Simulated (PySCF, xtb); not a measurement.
Ga(H)(Cl)2(OH2) (Cl2GaH3O), SMILES O.[GaH]([Cl])[Cl] (of its parts, which are bonded in the computed structure), neutral, multiplicity 1.

Harmonic wavenumbers (cm⁻¹) from GFN2-xTB (xtb) at its own minimum, in rising order: 68, 86, 98, 112, 223, 229, 278, 346, 388, 476, 526, 1422, 1741, 3522, 3527.

What does PySCF with PBE-D3(BJ)/def2-SVP give at its own minimum? (Estimate from the structure and the level; the computed values follow.)

102, 121, 152, 301, 311, 379, 393, 516, 570, 629, 679, 1566, 1994, 3553, 3639. Paired by order, the mean absolute difference is 124 cm⁻¹ and the zero-point energies are 18.6 and 21.3 kcal/mol.
